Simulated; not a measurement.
Starting geometry of a relaxation: Zn(Me)(OH) (intended: SMILES [CH3][Zn][OH]), positions of C2 and O6 exchanged; pre-relaxed with PBE/def2-TZVP. The geometry shown is the pre-relaxed one.

```xyz
7

Zn    -0.9004    -0.9164    -0.7180
C      0.4772    -0.0485     0.4115
H      0.3056     1.8267    -0.1816
H     -2.0310    -1.5128    -1.5967
H      1.5053    -0.1751     0.0262
O      0.1775     1.3498     0.6541
H      0.4658    -0.5236     1.4045
```
Charge 0, spin multiplicity 1.

Method: frozen-core MP2/def2-TZVP, restricted.

After 8 energy evaluations the energy has fallen by 1.77 kJ/mol and it keeps the bonding that the shown geometry already has, which is not the intended one. The end point (C1): minimum.

Final geometry:
Distances (Å): Zn1–C2 1.947, Zn1–H4 1.524, C2–H5 1.095, C2–O6 1.453, C2–H7 1.092, H3–O6 0.963; angles (°): C2–Zn1–H4 176.9, Zn1–C2–H5 115.0, Zn1–C2–O6 110.8, Zn1–C2–H7 109.7, H5–C2–O6 110.4, H5–C2–H7 105.5, O6–C2–H7 104.8, C2–O6–H3 107.2.

Another start of this set ends 193.5 kJ/mol lower at this level (the intended structure, SMILES [CH3][Zn][OH]; Cs). Frozen core orbitals: 7, fewer than the noble-gas cores hold. Bonds are judged by distance (1.2 times the sum of covalent radii, 1.32 for bridging hydrogen, 1.5 where pieces are held stiffly; atoms across a flat four-ring of two O, N, S or halogen bridges, and doubly bridged s-block atoms, are not joined).
